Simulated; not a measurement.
Harmonic frequencies (cm⁻¹) at PBE0-D4/def2-TZVP from the program: 53, 105, 139, 258, 302, 358, 528, 665, 683, 746, 1046, 1173, 1231, 1341, 1485, 1560, 2987, 3023, 3570, 3661, 3836.

Each molecule was computed in one conformer, which needn't be the lowest.

(1) Which molecule is it?
A. `O=[C]([SiH3])[GaH2]`
B. `C[O][Zn][NH2]`
C. `[NH2][Zn][CH2]O`
D. `BBC(=N)Br`

## Answers

(1) C.

Wall times of runs on species here: PBE0-D4/def2-TZVP vibrational analysis (4 runs), 45 to 94 s each. They ran on 4 threads of various AMD EPYC, Arm Neoverse and Intel Xeon processors. Shared hosts; development build.
